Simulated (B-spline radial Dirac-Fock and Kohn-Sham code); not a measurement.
## Anomalous scattering factors of Rf, 5.503 keV to 17.4793 keV

The computed values come from a radial atomic solver: the dispersion relation over Dirac-Hartree-Slater subshell photoionisation cross sections, with the Kissel-Pratt high-energy constant (isolated atom, no bound-bound lines or fine structure). The forward scattering factor is f₀ + f′ + i f″.

Input of the calculation (task.json; shells as n, l, electrons):

```json
{"items": [{
  "Z": 104,
  "q": 0,
  "cfg": [[1, 0, 2], [2, 0, 2], [2, 1, 6], [3, 0, 2], [3, 1, 6], [3, 2, 10], [4, 0, 2], [4, 1, 6], [4, 2, 10], [4, 3, 14], [5, 0, 2], [5, 1, 6], [5, 2, 10], [5, 3, 14], [6, 0, 2], [6, 1, 6], [6, 2, 2], [7, 0, 2]],
  "A": 267,
  "rrms": 5.9532,
  "do": "dispersion",
  "hv": [593.9, 630.1, 738.3, 789.1, 825.7, 1000.0, 1194.0, 1253.6, 1366.0, 1486.9, 2000.0, 2700.0, 2984.4, 4000.0, 4510.9, 5414.7, 5503.0, 5706.0, 6000.0, 6403.9, 6930.3, 8047.8, 9168.0, 9251.7, 9309.0, 9348.0, 10580.0, 10780.0, 12000.0, 15000.0, 16260.0, 17479.3, 22162.9, 24209.8, 25980.0, 29070.0, 30000.0, 40000.0, 43080.0, 44670.0, 69880.0, 72070.0, 73370.0, 79220.0]
}]}
```

Command: `python xray2_run.py task.json out`

Edges near this range: M1 8160.4 eV, M2 7738.1 eV, M3 6009.1 eV, M4 5336.0 eV, M5 5013.5 eV.

| hν (eV) | λ (Å) | f′ (e) | f″ (e) |
| --- | --- | --- | --- |
| 5503 | 2.253 | -25.100 | 29.882 |
| 5706 | 2.173 | -21.261 | 28.190 |
| 6000 | 2.066 | -22.548 | 25.987 |
| 6403.9 | 1.936 | -14.212 | 27.559 |
| 6930.3 | 1.789 | -10.933 | 24.404 |
| 8047.8 | 1.541 | -8.513 | 20.473 |
| 9168 | 1.352 | -5.946 | 17.595 |
| 9251.7 | 1.340 | -5.839 | 17.360 |
| 9309 | 1.332 | -5.771 | 17.202 |
| 9348 | 1.326 | -5.726 | 17.096 |
| 10580 | 1.172 | -4.816 | 14.216 |
| 10780 | 1.150 | -4.734 | 13.822 |
| 12000 | 1.033 | -4.462 | 11.760 |
| 15000 | 0.8266 | -4.660 | 8.378 |
| 16260 | 0.7625 | ? | ? |
| 17479.3 | 0.7093 | -5.266 | 6.626 |

Question: What are f′ and f″ at 16260 eV?

Answer: f′ = -4.927 and f″ = 7.406 electrons. By the optical theorem f″ corresponds to a photoabsorption cross section 2 rₑ λ f″ = 31800 b.
